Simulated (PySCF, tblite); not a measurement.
Isomers of C9H9N. Level: GFN2-xTB in tblite, geometry and Hessian alike; calculated harmonic values, unscaled, isolated species. Against measured fundamentals such values can be off by several per cent, at times by over 20. One conformer each.

Electronic energies: PBE0/pcSseg-1 single points on the GFN2-xTB geometries (PySCF, gas phase).

```json
{"SMILES": "[H]/N=C/C=C1C=CC=CC=C1", "electronic energy, lowest = 0 (kcal/mol)": "19.1"}
{"SMILES": "C=N[C@]12C=C[C@@H]3[C@H](C=C1)[C@@H]32", "electronic energy, lowest = 0 (kcal/mol)": "40.0"}
{"SMILES": "C#CCC(=C)C(=C)CC#N", "electronic energy, lowest = 0 (kcal/mol)": "61.6"}
{"SMILES": "C#C/C(C#N)=C/CC(=C)C", "electronic energy, lowest = 0 (kcal/mol)": "55.4"}
{"SMILES": "C=C/C=C\\c1ccncc1", "electronic energy, lowest = 0 (kcal/mol)": "0.0"}
```

**Question.** How do GFN2-xTB zero-point energies change the relative energies?

**Answer.** 
```tsv
SMILES	ZPE (kcal/mol)	of it from modes above 1550 cm⁻¹	electronic (kcal/mol)	with ZPE, lowest = 0 (kcal/mol)	lowest mode (cm⁻¹)	rings
C=C/C=C\c1ccncc1	94.3	46.5	0.0	0.0	49	1
[H]/N=C/C=C1C=CC=CC=C1	94.5	48.5	19.1	19.3	23	1
C=N[C@]12C=C[C@@H]3[C@H](C=C1)[C@@H]32	94.7	46.8	40.0	40.4	33	3
C#C/C(C#N)=C/CC(=C)C	91.8	51.0	55.4	52.9	17	0
C#CCC(=C)C(=C)CC#N	91.9	51.2	61.6	59.2	38	0
```

The zero-point energies span 2.9 kcal/mol, from `C#C/C(C#N)=C/CC(=C)C` to `C=N[C@]12C=C[C@@H]3[C@H](C=C1)[C@@H]32`. The order is unchanged.

**Question.** And how do the electronic energies of GFN2-xTB itself compare?

**Answer.** `C=C/C=C\c1ccncc1` 0.0; `[H]/N=C/C=C1C=CC=CC=C1` 25.6; `C=N[C@]12C=C[C@@H]3[C@H](C=C1)[C@@H]32` 15.5; `C#C/C(C#N)=C/CC(=C)C` 55.7; `C#CCC(=C)C(=C)CC#N` 58.9 kcal/mol, lowest = 0. Against the energies above, taken from the same isomer `C=C/C=C\c1ccncc1`, the largest difference is 24.5 kcal/mol.

**Question.** What do entropy and thermal enthalpy add at 298.15 K and 1 bar (rigid rotor, harmonic oscillator, one conformer each)?

**Answer.** 
```csv
SMILES,point group,symmetry number,S (cal/(mol K)),H − H(0) (kcal/mol),ZPE + H − H(0) − TS (kcal/mol)
C=C/C=C\c1ccncc1,C1,1,94.0,6.26,72.5
C=N[C@]12C=C[C@@H]3[C@H](C=C1)[C@@H]32,C1,1,87.6,5.51,74.0
C#CCC(=C)C(=C)CC#N,C1,1,103.2,7.46,68.6
```

Not tabulated: `[H]/N=C/C=C1C=CC=CC=C1` (lowest mode only 23 cm⁻¹); `C#C/C(C#N)=C/CC(=C)C` (lowest mode only 17 cm⁻¹).

Wall time of the runs with 19 atoms in the input, where recorded: PBE0/pcSseg-1 NMR shielding in PySCF (5 runs), 29 to 56 s each. They ran on one thread of Arm Neoverse V2 (where recorded). The times give a sense of scale. Some hosts were shared with other jobs.
